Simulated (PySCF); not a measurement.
CH3ClF2SSi (SMILES CS[Si](F)(F)Cl), singlet, geometry from GFN2-xTB; PBE0/6-31G, IEF-PCM(toluene) (PySCF).

Here is a job for PySCF.
```python
from pyscf import gto, scf, dft, solvent

mol = gto.Mole()
mol.atom = '''
    C    -2.44887879   -0.07113625   -0.46887524
    S    -1.14127487    1.20912446   -0.48191049
    Si    0.56785002    0.02773115   -0.09147806
    F     0.93186825   -0.89490710   -1.34707121
    F     1.82359991    1.00196851   -0.04219286
    Cl    0.48992024   -1.13938675    1.51285073
    H    -3.38478612    0.44964728   -0.63871941
    H    -2.27063854   -0.78342343   -1.26718752
    H    -2.46866282   -0.56761200    0.49533337
'''
mol.basis = '6-31g'
mol.verbose = 3
mol.build()

mf = dft.RKS(mol)
mf.xc = 'pbe0'
mf = mf.PCM()
mf.with_solvent.method = 'IEF-PCM'
mf.with_solvent.eps = 2.3741
mf.with_solvent.r_probe = 0.5
mf.kernel()
mf.analyze()
```

What the program printed (banner, timings and long lists left out; the charges that `analyze()` heads "Mulliken" are taken in meta-Löwdin orthogonalised orbitals and differ from plain Mulliken charges):

```
WARN: PCM is an experimental feature. It is still in testing.
Features and APIs may be changed in the future.

converged SCF energy = -1386.79300296422
**** MO energy ****
MO #1   energy= -101.737742120754  occ= 2
MO #2   energy= -89.0531879398707  occ= 2
MO #3   energy= -66.4343751044835  occ= 2
MO #4   energy= -24.8082709958259  occ= 2
MO #5   energy= -24.8034498759575  occ= 2
MO #6   energy= -10.2901324474164  occ= 2
MO #7   energy= -9.57510431866681  occ= 2
MO #8   energy= -8.04358338747659  occ= 2
MO #9   energy= -7.30872953666851  occ= 2
MO #10  energy= -7.29995730876918  occ= 2
MO #11  energy= -7.29959733951605  occ= 2
MO #12  energy= -5.98025385712595  occ= 2
MO #13  energy= -5.97600028167316  occ= 2
MO #14  energy= -5.96882687949457  occ= 2
MO #15  energy= -5.52057189014737  occ= 2
MO #16  energy= -3.85452792520012  occ= 2
MO #17  energy= -3.85386274864522  occ= 2
MO #18  energy= -3.85211995410691  occ= 2
MO #19  energy= -1.27820596531874  occ= 2
MO #20  energy= -1.25024869138738  occ= 2
MO #21  energy= -0.927182743258614 occ= 2
MO #22  energy= -0.854137313339681 occ= 2
MO #23  energy= -0.711306390524531 occ= 2
MO #24  energy= -0.60413872406957  occ= 2
MO #25  energy= -0.533155313239641 occ= 2
MO #26  energy= -0.524278403431827 occ= 2
MO #27  energy= -0.520500762901095 occ= 2
MO #28  energy= -0.481498674672334 occ= 2
MO #29  energy= -0.477585897411929 occ= 2
MO #30  energy= -0.463824883347715 occ= 2
MO #31  energy= -0.454158421213271 occ= 2
MO #32  energy= -0.451348377280903 occ= 2
MO #33  energy= -0.421660298129035 occ= 2
MO #34  energy= -0.395474601845277 occ= 2
MO #35  energy= -0.390185153605894 occ= 2
MO #36  energy= -0.353642526121768 occ= 2
MO #37  energy= -0.296849650845029 occ= 2
MO #38  energy= -0.0292696179479766 occ= 0
MO #39  energy= -0.000583558521058736 occ= 0
MO #40  energy= 0.0506262927590746 occ= 0
MO #41  energy= 0.0777447516159508 occ= 0
MO #42  energy= 0.0961070032615901 occ= 0
MO #43  energy= 0.109564031374257  occ= 0
MO #44  energy= 0.150502229654545  occ= 0
MO #45  energy= 0.156404728777209  occ= 0
 ** Mulliken atomic charges  **
charge of    0C =     -0.39225
charge of    1S =     -0.12346
charge of    2Si =      1.16199
charge of    3F =     -0.45184
charge of    4F =     -0.44125
charge of    5Cl =     -0.20531
charge of    6H =      0.16326
charge of    7H =      0.14571
charge of    8H =      0.14316
Dipole moment(X, Y, Z, Debye): -3.61753, -0.97686,  0.50611
```
